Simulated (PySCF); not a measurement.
# Level dependence for `[CH3][Cd][CH3]`, C₂H₆Cd

Geometry:
```csv
atom,x (Å),y (Å),z (Å)
Cd1,0.023,0.018,0.000
C2,-0.002,-0.014,2.213
H3,-0.438,0.902,2.613
H4,1.005,-0.110,2.618
H5,-0.593,-0.855,2.579
C6,0.005,0.017,-2.212
H7,-1.018,0.016,-2.590
H8,0.508,-0.867,-2.605
H9,0.510,0.895,-2.614
```

Two-component X2C with spin–orbit coupling, PySCF, GFN2-xTB geometry. At B3LYP/pcJ-1 (dyall-v2z on Cd), spin–orbit X2C: σ(Cd, atom 1), ppm = 4013; σ(C2), ppm = 178.9; Vzz(Cd, atom 1), au = -5.157.

Q: How do these values move with BHandHLYP; KT2?

A: 
| level | σ(Cd, atom 1), ppm | σ(C2), ppm | Vzz(Cd, atom 1), au | basis functions |
| --- | --- | --- | --- | --- |
| BHandHLYP | 4127 | 187.7 | -5.831 | 241 |
| KT2 | 4035 | 183.7 | -4.718 | 241 |

σ(Cd, atom 1), ppm: from 4013 (B3LYP) to 4127 (BHandHLYP). σ(C2), ppm: from 178.9 (B3LYP) to 187.7 (BHandHLYP). Vzz(Cd, atom 1), au: from -5.831 (BHandHLYP) to -4.718 (KT2).

Time and hardware: 3 timed runs behind this (inputs of 9 atoms) took 47 s to 2 min of wall time each, on one thread of Intel Xeon Platinum 8259CL. The hosts were shared with other jobs, which can slow a run.
